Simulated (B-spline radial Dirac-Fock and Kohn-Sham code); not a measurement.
# Binding energies of Rn⁵⁵⁺ at several levels of theory

System: Rn⁵⁵⁺, configuration 1s2 2s2 2p6 3s2 3p6 3d10 4s2 4p1.

The density-functional columns are spherical, spin-unpolarised Dirac-Kohn-Sham results without Breit or QED terms: −ε is minus the orbital energy of the initial state and ΔSCF the difference of two total energies. The reference in the last column comes from ΔSCF Dirac-Fock with Breit, self-energy and vacuum polarisation, finite nucleus, configuration average. All numbers are from an atomic code on a B-spline grid, in eV; a selection of levels is shown. The Kohn-Sham columns are given as differences from the reference. For the 1s level of heavy atoms much of the gap between ΔSCF and the reference is the Breit and QED part, -581.8 eV here; for other levels the error of the functional can be larger.

```tsv
level	LDA −ε − DF	LDA ΔSCF − DF	Dirac-Fock
K (1s)	-158.4	+574.0	101617.3
L1 (2s)	-212.0	-42.5	21218.4
L2 (2p1/2)	-146.3	+63.7	20505.7
L3 (2p3/2)	-174.7	+1.7	17774.5
M1 (3s)	-125.8	-54.9	7474.4
M2 (3p1/2)	-99.2	-24.0	7160.6
M3 (3p3/2)	-98.4	-29.9	6508.2
M4 (3d3/2)	-73.2	+5.6	6026.7
M5 (3d5/2)	-75.9	+0.7	5890.4
N1 (4s)	-20.5	+15.6	3632.4
N2,3 (4p)	-27.5	+7.5	3363.2
```

Values without a named source are computed, but for edge energies of neutral atoms, which are taken from tables.
